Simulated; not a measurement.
`[NH2][GeH2][CH2]Cl` and `B[CH2][GeH2][NH2]` differ in one atom or group.

PBE0-D4/def2-TZVP geometries, multiplicity 1. Each molecule was computed in one conformer, which needn't be the lowest.

Scalar relativity is left out up to krypton.

| property | `[NH2][GeH2][CH2]Cl` |
| --- | --- |
| LUMO energy (PBE/def2-TZVPP) / eV | -0.61 |
| size of the dipole moment (B3LYP/def2-TZVPP) / D | 1.56 |
| HOMO–LUMO gap (PBE/def2-TZVPP) / eV | 5.30 |
| size of the dipole moment (ωB97M-V/def2-TZVPP) / D | 1.57 |
| HOMO energy (B3LYP/def2-TZVPP) / eV | -7.08 |
| LUMO energy (ωB97M-V/def2-TZVPP) / eV | 2.08 |

Problem. What does the change do to each property? (Best estimate.)

Solution. The calculation gave: 
```
                                          property  `B[CH2][GeH2][NH2]`  shift
                 LUMO energy (PBE/def2-TZVPP) / eV                -1.86  -1.25
  size of the dipole moment (B3LYP/def2-TZVPP) / D                 2.15   0.59
               HOMO–LUMO gap (PBE/def2-TZVPP) / eV                 4.21  -1.09
size of the dipole moment (ωB97M-V/def2-TZVPP) / D                 2.15   0.58
               HOMO energy (B3LYP/def2-TZVPP) / eV                -7.22  -0.14
             LUMO energy (ωB97M-V/def2-TZVPP) / eV                 0.98  -1.10
```

With PBE0 the HOMO falls by 0.14 eV and the LUMO falls by 1.28 eV, so the gap narrows by about 1.14 eV. PBE moves the HOMO by -0.16 eV and ωB97M-V by -0.16 eV. Dipoles are sizes alone; their direction can turn.

B3LYP here is the variant with VWN-RPA as its local correlation; programs differ in this.

Positive LUMOs are unbound, so they and the gaps depend on the basis.

Wall-clock times of runs on species here (10 to 12 atoms): PBE0-D4/def2-TZVPP single point (2 runs), 3.2 s each; wB97M-V/def2-TZVPP single point (2 runs), 11 to 13 s each; PBE0-D4/def2-TZVP relaxation (2 runs), 25 s each. They ran on 4 threads of Arm Neoverse V1. The hosts were shared with other jobs. The program was a development build.
